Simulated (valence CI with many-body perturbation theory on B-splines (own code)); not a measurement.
## Missing levels of Rf³¹⁺

Method: valence CI with perturbative core correlation (CI+MBPT): five valence electrons over a frozen Dirac-Fock core [Xe] 4f14, a basis of 7 s, 7 p, 8 d, 6 f, 4 g, 1 h functions for each j, with the one-electron correlation potential Σ1 (screened to all orders), the two-electron term Σ2, the three-electron term Σ3, Breit, model QED; selected single and double excitations, second order for the rest, scaled by the run's own slope (own B-spline code, finite nucleus).

No measured spectrum was set against this ion. As an estimate, large intervals hold to a few tenths of a per cent, small ones and those within an open d or f shell to about a per cent. Excitations out of the core, of the other parity, are not computed and may begin above about 109 eV (a cautious bound); beyond it only levels of the ground parity were kept, without lifetimes.

```tsv
Level	E (cm⁻¹)
(5d3/2^4 5d5/2) J=5/2	0
(5d3/2^3 5d5/2^2) J=5/2 [a]	164580
(5d3/2^3 5d5/2^2) J=7/2 [a]	190900
(5d3/2^3 5d5/2^2) J=3/2 [a]	?
(5d3/2^3 5d5/2^2) J=11/2	197590
(5d3/2^3 5d5/2^2) J=9/2	207150
(5d3/2^3 5d5/2^2) J=5/2 [b]	214540
(5d3/2^3 5d5/2^2) J=1/2	?
(5d3/2^3 5d5/2^2) J=7/2 [b]	224050
(5d3/2^3 5d5/2^2) J=3/2 [b]	262730
(5d3/2^2 5d5/2^3) J=5/2 [a]	353280
(5d3/2^2 5d5/2^3) J=7/2 [a]	?
(5d3/2^2 5d5/2^3) J=11/2	?
(5d3/2^2 5d5/2^3) J=9/2 [a]	380590
(5d3/2^2 5d5/2^3) J=1/2 [a]	?
(5d3/2^2 5d5/2^3) J=13/2	392100
(5d3/2^2 5d5/2^3) J=3/2 [a]	393450
(5d3/2^2 5d5/2^3) J=5/2 [b]	394990
(5d3/2^2 5d5/2^3) J=9/2 [b]	409850
(5d3/2^2 5d5/2^3) J=7/2 [b]	?
```

Levels are named by their leading jj configuration (3d3/2^4 stands for four electrons in 3d with j = 3/2), which in mixed levels can hold well under half, so a name can repeat and another be missing. Letters in brackets count levels of one name in rising energy.

Question: The levels stand in rising order. What does the calculation give for the missing energies?

Answer: (5d3/2^3 5d5/2^2) J=3/2 [a] 194310; (5d3/2^3 5d5/2^2) J=1/2 222510; (5d3/2^2 5d5/2^3) J=7/2 [a] 373380; (5d3/2^2 5d5/2^3) J=11/2 377820; (5d3/2^2 5d5/2^3) J=1/2 [a] 387620; (5d3/2^2 5d5/2^3) J=7/2 [b] 413560.

The run behind this took 13 min on one thread of Intel Xeon at 2.3 GHz. The host was shared with other jobs.
